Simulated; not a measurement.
Input:
A basis named .json is the Basis Set Exchange file of that set.

Input:
```yaml
crystal:
  periodic: [false, false, false]
  atoms:
    - {symbol: C, position_ang: [1.70161440, -0.25838259, 0.02280429]}
    - {symbol: C, position_ang: [0.66537847, 0.51635584, 0.01308827]}
    - {symbol: Cl, position_ang: [-0.99344440, -0.10901309, -0.01506937]}
    - {symbol: H, position_ang: [1.99597846, -1.29178882, 0.02006940]}
    - {symbol: H, position_ang: [0.69061921, 1.59717185, 0.02075454]}
basis:
  gaussian:
    orbitals: cc-pV_T+d_Z.json
hamiltonian:
  xc: pbe
magnetization: {spin_polarized: true, initial_magnetization: 1}
correlation: {method: rpa, electrons: outside_noble_gas}
```

Task: What final total energy does it print?

Result: -537.12474 Eh (RPA@PBE/cc-pV(T+d)Z). The basis has 127 functions.

It need not be the lowest isomer of its formula.
